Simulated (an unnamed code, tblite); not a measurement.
Removing and adding an electron: AlMe2(k2-BH4) (C₂H₁₀AlB). Charge 0, multiplicity 1. Geometry: r2SCAN-D4/def2-SVP. The unnamed code, gas phase; energy differences of separate SCF runs; the oxidised species was run as a doublet alone; the reduced species was run as a doublet alone.

```xyz
14

Al   -0.0132    0.1684    0.0643
C    -0.9482    0.3867    1.7583
H    -0.3062    0.8709    2.5149
H    -1.2899   -0.5723    2.1799
H    -1.8355    1.0346    1.6492
C     0.7664    1.5764   -1.0317
H     1.2956    1.1818   -1.9141
H     1.4850    2.1879   -0.4586
H    -0.0073    2.2744   -1.3974
B     0.1760   -1.8777   -0.6939
H    -0.2893   -2.8007   -0.0679
H     0.7464   -2.0814   -1.7397
H     1.0083   -1.2808    0.0789
H    -0.7880   -1.0682   -0.9423
```

The xTB rows come from tblite.

```
               level  −HOMO (eV)  vertical IE (eV)  −LUMO (eV)  vertical EA (eV)  HOMO–LUMO gap (eV)  IE − EA (eV)                       remarks
            GFN1-xTB       11.21             14.07        5.55              2.84                5.67         11.22                             –
            GFN2-xTB       10.07             12.92        5.05              2.58                5.02         10.34                             –
    PBE-D4/def2-TZVP        6.80              9.67        1.22                 –                5.59             –                             –
   PBE-D4/def2-TZVPD        6.81                 –        1.23             -0.30                5.59             –  HOMO above zero (-1 doublet)
 r2SCAN-D4/def2-TZVP        7.07              9.81        0.85                 –                6.21             –                             –
r2SCAN-D4/def2-TZVPD        7.07                 –        0.86             -0.48                6.21             –  HOMO above zero (-1 doublet)
   PBE0-D4/def2-TZVP        8.08             10.05        0.38                 –                7.70             –                             –
  PBE0-D4/def2-TZVPD        8.09                 –        0.42             -0.43                7.67             –  HOMO above zero (-1 doublet)
```

   A HOMO above zero means that the electron is unbound at that level or that self-interaction error raises the level; the energy of removing that electron tells which. Raw xTB energy differences between charge states are shifted by several eV; the methods need an empirical correction for them. A negative affinity means that the extra electron isn't bound; its size then hangs on the basis.

Wall-clock times with 14 atoms in the input: PBE-D4/def2-TZVP single point in the unnamed code (2 runs), 1.6 to 2.4 s each on 4 threads; PBE0-D4/def2-TZVP single point in the unnamed code (2 runs), 1.7 to 3.9 s each on 4 threads; r2SCAN-D4/def2-TZVP single point in the unnamed code (2 runs), 2.7 to 6 s each on 4 threads; PBE0-D4/def2-TZVPD single point in the unnamed code (2 runs), 2.6 to 9 s each on 4 threads; PBE-D4/def2-TZVPD single point in the unnamed code (2 runs), 2.4 to 9.5 s each on 4 threads; r2SCAN-D4/def2-TZVPD single point in the unnamed code (2 runs), 3.9 to 18 s each on 4 threads. They ran on Arm Neoverse V2. The times give a sense of scale, and aren't a controlled comparison. The hosts were shared, so the times are rough. The unnamed code was a development build.
